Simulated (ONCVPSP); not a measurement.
## Fr: ONCV pseudisation with PBE, scalar-relativistic reference atom.

ONCVPSP 4.0.1 input, shortened (lines: element, Z, core and valence counts, functional; n l f; lmax; l rc ep ncon nbas qcut; lloc lpopt rc5 dvloc0; l nproj debl; icmod fcfact rcfact), PBE, scalar-relativistic:

```
  Fr 87.00   13    3        4      upf
    1    0    2.00
    2    0    2.00
    2    1    6.00
    3    0    2.00
    3    1    6.00
    3    2   10.00
    4    0    2.00
    4    1    6.00
    4    2   10.00
    4    3   14.00
    5    0    2.00
    5    1    6.00
    5    2   10.00
    6    0    2.00
    6    1    6.00
    7    0    1.00
    3
    0    3.05    0.00    4    7    4.60
    1    3.60    0.00    4    7    3.80
    2    2.95    0.07    4    7    3.30
    3    3.75    0.19    3    6    3.30
    4    5    2.10    6.00
    0    3    0.80
    1    1    0.60
    2    2    2.60
    3    2    3.30
    0    0.00    0.00
```

(1) Estimate the cutoffs (Ha) at which the residual kinetic energy of the hardest occupied pseudo-wave falls to 1 and 0.1 mHa per electron.

(2) What does a ghost test show?

(3) Tests: 6s2 6p6 7s0; 6s2 6p6 7s0.5; 6s2 6p6 7s0 7p1; 6s2 6p5 7s1. Which has the largest error in its energy relative to the reference configuration, and how large is it?

Answers

(1) 5.9 Ha and 7.3 Ha.

(2) No bound ghost flagged; no localised positive-energy state flagged.

(3) 6s2 6p5 7s1, with -30 meV (all-electron minus pseudo) on +16.28 eV.

The ONCVPSP run behind this needed 4.7 s of wall time on one thread (processor not recorded).
